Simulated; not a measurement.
`F[CH2][ZnH]` + `C#CBF` → `C#C[BH][ZnH]` + `FCF`  (formal exchange of groups at a Zn–C bond)

Computed with an electronic-structure code on PBE0-D4/def2-TZVP structures; ΔE is electronic, products minus reactants. CBS: MP2 limit from def2 TZ/QZ plus the TZ coupled-cluster correction, frozen cores. This one scheme is used for every species. Functionals use def2-TZVPP. B3LYP here is the variant with VWN-RPA as its local correlation; programs differ in this. HSE06 is defined as in plane-wave codes. Scalar relativity is left out up to krypton.

(1) Is it downhill or uphill in electronic energy at CCSD(T)/CBS, and by how much? (An estimate is asked.)

(2) What do these levels give: PBE-D4, revPBE-D4, r2SCAN-D4, ωB97X-V, B2PLYP, PBE-QIDH, B3LYP, r2SCAN0, HSE06, MP2/def2-SVP, SCS-MP2/def2-TZVPP, CCSD/CBS(def2)? (Best estimate.)

Largest T1 diagnostic among the species: 0.016.

Answers

(1) Computed: Uphill: ΔE = +40.4 kcal/mol.

(2) The program gave: PBE-D4 36.9, revPBE-D4 36.6, r2SCAN-D4 38.1, ωB97X-V 38.6, B2PLYP 40.2, PBE-QIDH 38.7, B3LYP 39.3, r2SCAN0 38.1, HSE06 37.1, MP2/def2-SVP 40.7, SCS-MP2/def2-TZVPP 41.0, CCSD/CBS(def2) 40.6 kcal/mol.

At CCSD(T), def2-SVP lies −1.9 kcal/mol from the extrapolated value and def2-TZVPP −0.9 kcal/mol. Leaving LDA and LC-ωPBE aside and taking each functional with its dispersion term where it has one, the values spread over 3.5 kcal/mol, from revPBE-D4 to B2PLYP.

Wall times of runs on species here (5 to 7 atoms): CCSD(T)/def2-SVP single point (2 runs), 0.3 to 1.1 s each; PBE0-D4/def2-TZVPP single point (4 runs), 0.45 to 3.2 s each; wB97X-V/def2-TZVPP single point (4 runs), 1.4 to 8 s each; PBE0-D4/def2-TZVP vibrational analysis (4 runs), 7 s to 1.8 min each. They ran on 2 threads of Arm Neoverse V2 or Intel Xeon Platinum 8175M (where recorded). Some hosts were shared with other jobs. The program was a development build.
